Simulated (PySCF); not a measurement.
C9H8N2S, SMILES Cc1ccsc1-c1cncnc1. Heavy atoms are numbered as in [CH3:1][c:2]1[cH:3][cH:4][s:5][c:6]1-[c:7]1[cH:8][n:9][cH:10][n:11][cH:12]1. Hydrogens are named by the atom that carries them.

The structure is a stationary point at B3LYP-D3(BJ)/def2-SVP. This is a generated structure with no PubChem entry under its InChIKey; it may be hypothetical. Other conformers were not sampled.

These are M06-2X/def2-SVP (PySCF) values and carry that method's errors.

ESP charges are fitted to the potential on shells at 1.4 to 2.0 van der Waals radii. Atomic charges (e), one atom of each kind:

```json
[
 {"atom": "C1 (CH3)", "meta-Löwdin": "-0.29", "ESP fit": "-0.56"},
 {"atom": "C2", "meta-Löwdin": "-0.01", "ESP fit": "0.44"},
 {"atom": "C3 (CH)", "meta-Löwdin": "[?]", "ESP fit": "-0.42"},
 {"atom": "C4 (CH)", "meta-Löwdin": "[?]", "ESP fit": "-0.13"},
 {"atom": "S5", "meta-Löwdin": "0.24", "ESP fit": "0.04"},
 {"atom": "C6", "meta-Löwdin": "[?]", "ESP fit": "-0.33"},
 {"atom": "C7", "meta-Löwdin": "[?]", "ESP fit": "-0.27"},
 {"atom": "C8 (CH)", "meta-Löwdin": "0.04", "ESP fit": "0.54"},
 {"atom": "N9", "meta-Löwdin": "-0.26", "ESP fit": "-0.75"},
 {"atom": "C10 (CH)", "meta-Löwdin": "[?]", "ESP fit": "0.69"},
 {"atom": "H on C1", "meta-Löwdin": "0.11", "ESP fit": "0.16"},
 {"atom": "H on C3", "meta-Löwdin": "0.11", "ESP fit": "0.21"},
 {"atom": "H on C4", "meta-Löwdin": "[?]", "ESP fit": "0.19"},
 {"atom": "H on C8", "meta-Löwdin": "0.11", "ESP fit": "0.04"},
 {"atom": "H on C10", "meta-Löwdin": "[?]", "ESP fit": "0.02"}
]
```

### Question
Complete the blanks. (An estimate is asked for; the answer gives what the named calculation found.)

### Answer

- C3 (CH), meta-Löwdin: -0.14
- C4 (CH), meta-Löwdin: -0.22
- C6, meta-Löwdin: -0.13
- C7, meta-Löwdin: -0.04
- C10 (CH), meta-Löwdin: 0.12
- H on C4, meta-Löwdin: 0.13
- H on C10, meta-Löwdin: 0.11

### Question
Give the Mayer and Wiberg (Löwdin basis) orders of the bonds. (The exact figures need the calculation; the answer reports its results.)

### Answer

```tsv
bond	Mayer	Wiberg
C1–C2	1.08	1.05
C2–C3	1.26	1.27
C3–C4	1.57	1.67
C4–S5	1.16	1.32
C2–C6	1.57	1.55
S5–C6	1.14	1.24
C6–C7	1.02	1.10
C7–C8	1.35	1.39
C8–N9	1.54	1.62
N9–C10	1.48	1.60
C10–N11	1.49	1.61
C7–C12	1.35	1.39
N11–C12	1.53	1.61
```
